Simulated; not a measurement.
GeC₅, relaxed as a singlet with RKS PBE-D4/def2-SVP, starting from the GFN2-xTB geometry. Force threshold 0.02 eV/Å.

The restricted singlet is unstable towards broken spin symmetry at other levels; at PBE-D4/def2-SVP this wasn't settled. An occupied level lies above an empty one. The structure comes from a short search, and lower isomers may exist.

Start:

Cartesian coordinates in Å:
```
Ge -2.689 -2.455 0.273
C 1.483 1.361 -0.158
C 0.521 0.500 -0.056
C 2.452 2.190 -0.252
C -0.416 -0.365 0.046
C -1.351 -1.230 0.147
```

Estimate the energy that the relaxation releases and the steps that it takes.

6.8 kJ/mol, in 4 steps; 9.5 s on 4 threads of Arm Neoverse V2 on a shared host. No frequencies were taken in this run, so the end may be a saddle point.

Does the start keep its bonding and symmetry?

By distances, no bond broke or formed. The bond that changes most is C2–C4, from 1.28 to 1.31 Å (atoms count from 1). Point group C∞v at the start, C∞v at the end, both within 0.05 Å.

Predict the relaxed structure.


```
atom    x (Å)    y (Å)    z (Å)
 Ge1  -2.7258  -2.4822   0.2786
  C2   1.4993   1.3732  -0.1591
  C3   0.5334   0.5009  -0.0562
  C4   2.4863   2.2319  -0.2553
  C5  -0.4213  -0.3753   0.0456
  C6  -1.3719  -1.2485   0.1463
```
Bond lengths: 4 × C–C 1.29 to 1.31 Å; 1 × C–Ge 1.84 Å.
